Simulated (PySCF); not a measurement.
Species: C8H13FO.
Atom-mapped SMILES: `[CH3:1][CH2:2][C@@H:3]1[CH2:4][CH2:5][C:6](=[O:7])[CH2:8][C@H:9]1[F:10]`

Structure used (GFN2-xTB), in Å, numbered top down from 1:
```xyz
23
C8H13FO angstrom
C     -2.861    0.436    0.234
C     -1.790   -0.245   -0.610
C     -0.412   -0.262    0.064
C      0.198    1.136    0.170
C      1.570    1.104    0.847
C      2.504    0.187    0.097
O      3.585    0.522   -0.309
C      1.944   -1.203   -0.099
C      0.548   -1.158   -0.721
F      0.053   -2.450   -0.751
H     -2.902   -0.005    1.227
H     -2.666    1.501    0.337
H     -3.835    0.315   -0.232
H     -1.713    0.256   -1.577
H     -2.092   -1.278   -0.793
H     -0.523   -0.688    1.068
H      0.299    1.562   -0.830
H     -0.464    1.783    0.746
H      1.465    0.727    1.868
H      2.001    2.105    0.890
H      1.866   -1.687    0.878
H      2.616   -1.793   -0.724
H      0.602   -0.838   -1.770
```

Probes without a nucleus sit at each ring's centroid and 1 Å off its mean plane on both sides; NICS is minus the shielding there, NICSzz its component along the normal. Level: GIAO PBE0/pcSseg-1 (PySCF, non-relativistic, gas phase) on the GFN2-xTB geometry, one conformer.

Ring bond lengths (Å), with Mayer bond orders in brackets: C3–C4 1.529 (0.98), C4–C5 1.530 (1.03), C5–C6 1.509 (0.98), C6–C8 1.512 (0.97), C8–C9 1.528 (1.02), C9–C3 1.530 (0.98).

Question: What do the NICS probes read (ppm)?

Answer: 
| ring | type | NICS(0) | NICS(1), two faces | NICS(1)zz, two faces | rms pucker (Å) | centre to ring atoms, mean (Å) |
| --- | --- | --- | --- | --- | --- | --- |
| C3–C4–C5–C6–C8–C9 | 6-membered carbocycle; formal bonds all single | -1.9 | -4.1 / -0.8 | -1.4 / 5.0 | 0.23 | 1.47 |

Question: What do they say, and how far can they be read as aromaticity?

Answer: 
- C3–C4–C5–C6–C8–C9: mean NICS(1)zz 1.8 ppm, near zero. C3, C4, C5, C8, C9 have four or more neighbours, and the NICS criterion for π rings isn't applied. The two faces differ by 6.4 ppm, so no symmetry operation interchanges them.

Question: At the second NICS(1) probe listed for ring C3–C4–C5–C6–C8–C9, 1 Å off the ring, what do the in-plane components average?

Answer: The isotropic value is a third of the trace: (3 × -0.8 − (5.0))/2 = -3.7 ppm.

The PBE0/pcSseg-1 NMR shielding run behind this (23 atoms in its input) took 5.8 min on one thread of Intel Xeon at 2.5 GHz, with a peak memory of 1 GiB. The host was shared with other jobs.
